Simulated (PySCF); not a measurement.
Species: [Zr(CO)6]2-, C6O6Zr (charge -2 and singlet state).
Bonds: Zr1–C2, Zr1–C4, Zr1–C6, Zr1–C8, Zr1–C10, Zr1–C12, C2–O3, C4–O5, C6–O7, C8–O9, C10–O11, C12–O13.
The ion is multiply charged and has no counter-ions or solvent; whether it holds all its electrons wasn't checked.

Method: PySCF 2.14.0, PBE0-D3(BJ)/def2-SVP geometry optimisation, gas phase, def2 core potentials past Kr; density fitting, grid level 1; the optimiser is geomeTRIC in internal coordinates, started from a GFN2-xTB structure with every atom displaced at random (about 0.03 Å).

Step 1: E = -19737.3037 eV
```
atom  x, y, z in Å  |  force x, y, z in eV/Å
Zr1     0.0691   -0.0818    0.0099   -4.810   8.288  -2.196
C2     -0.0093   -0.0199    1.8123   -0.162  -0.500   3.258
O3     -0.0502   -0.0125    2.9164   -0.345   0.426   9.699
C4      0.1049    0.0041   -1.8291    0.438  -0.349  -5.238
O5     -0.0070   -0.0221   -2.9544   -0.369   0.287  -5.754
C6      1.8428    0.0191    0.0023    8.418  -0.141   0.393
O7      2.9762    0.0013    0.0162    5.990   0.371  -0.150
C8     -1.8178    0.0048   -0.0283   -7.892  -0.566   0.123
O9     -2.9907    0.0207    0.0345   -0.755   0.408  -0.135
C10    -0.0116    1.8391    0.0328   -0.032   3.533  -0.013
O11    -0.0387    2.9813    0.0330   -0.176   3.810   0.077
C12     0.0307   -1.8464    0.0147    0.674  -4.610   0.314
O13    -0.0677   -2.9399   -0.0382   -0.980 -10.957  -0.377
```

Step 2: E = -19745.2182 eV
```
atom  x, y, z in Å  |  force x, y, z in eV/Å
Zr1     0.0663   -0.0761    0.0069   -2.132   4.738  -1.042
C2      0.0091   -0.0075    1.9527   -0.115  -0.422   2.049
O3     -0.0170    0.0055    3.0902   -0.081   0.297   4.488
C4      0.0767   -0.0008   -1.9702   -0.058  -0.423  -2.475
O5     -0.0521   -0.0319   -3.1104   -0.097   0.231  -3.136
C6      1.9909    0.0170    0.0250    3.811  -0.290   0.242
O7      3.1384   -0.0059    0.0523    3.437   0.257  -0.022
C8     -1.9433    0.0027   -0.0443   -4.434  -0.331   0.134
O9     -3.1187    0.0556   -0.0192   -0.029   0.190  -0.132
C10    -0.0233    1.9610    0.0366   -0.040   3.105  -0.044
O11    -0.0671    3.1288    0.0522   -0.073   0.634   0.062
C12     0.0343   -1.9854    0.0043    0.146  -2.940  -0.015
O13    -0.0636   -3.1152   -0.0540   -0.335  -5.046  -0.110
```

Step 3: E = -19748.8052 eV
```
atom  x, y, z in Å  |  force x, y, z in eV/Å
Zr1     0.0645   -0.0596    0.0054   -0.861   2.327  -0.436
C2      0.0363    0.0028    2.0971   -0.091  -0.298   1.533
O3      0.0294    0.0203    3.2636    0.017   0.155   0.781
C4      0.0335   -0.0059   -2.1149   -0.286  -0.379  -1.322
O5     -0.1102   -0.0391   -3.2736    0.144   0.187  -0.549
C6      2.1400    0.0076    0.0600    2.055  -0.304   0.073
O7      3.3081   -0.0228    0.1051    0.600   0.183   0.007
C8     -2.0755   -0.0009   -0.0595   -1.510  -0.097   0.039
O9     -3.2457    0.0781   -0.0901    0.070   0.013  -0.031
C10    -0.0334    2.0978    0.0352   -0.045   1.814   0.013
O11    -0.0963    3.2744    0.0691    0.018  -0.653  -0.012
C12     0.0367   -2.1216   -0.0076   -0.157  -2.005  -0.162
O13    -0.0567   -3.2833   -0.0676    0.046  -0.942   0.065
```

**Question.** Estimate the geometry and energy of step 4. (The exact step hangs on the optimiser's Hessian estimate; all steps are aligned on step 3, rigid shifts and turns removed.)

**Answer.** E = -19749.4534 eV, largest force 1.382 eV/Å
```
atom  x, y, z in Å  |  force x, y, z in eV/Å
Zr1     0.0625   -0.0417    0.0065   -0.389   1.231  -0.180
C2      0.0197    0.0028    2.1777   -0.020  -0.187   1.035
O3      0.0074    0.0188    3.3529   -0.002   0.080  -0.257
C4      0.0308   -0.0022   -2.1867   -0.307  -0.291  -0.641
O5     -0.1028   -0.0321   -3.3516    0.193   0.143   0.089
C6      2.2233    0.0056    0.0503    1.074  -0.248   0.044
O7      3.3964   -0.0267    0.0886   -0.098   0.140  -0.015
C8     -2.1407   -0.0053   -0.0441   -0.285  -0.009  -0.031
O9     -3.3078    0.0671   -0.0883   -0.088  -0.030   0.016
C10    -0.0303    2.1710    0.0289   -0.027   0.730   0.038
O11    -0.0976    3.3441    0.0645    0.025  -0.455  -0.031
C12     0.0300   -2.1907   -0.0102   -0.201  -1.356  -0.169
O13    -0.0601   -3.3627   -0.0663    0.125   0.252   0.101
```

The energy changes by -0.6482 eV. The first-order estimate −F·Δx gives -0.9967 eV and the mean of the old and new forces, exact on a quadratic surface, -0.6614 eV. The step makes an angle of 45° with the force vector and moves no atom by more than 0.092 Å.

The cost below is that of the whole optimisation. Hardware: one thread of an AMD EPYC, no GPU, shared host with 64 logical CPUs at a one-minute load of 53. Cost: 22 min, 1.2 GiB resident at most.
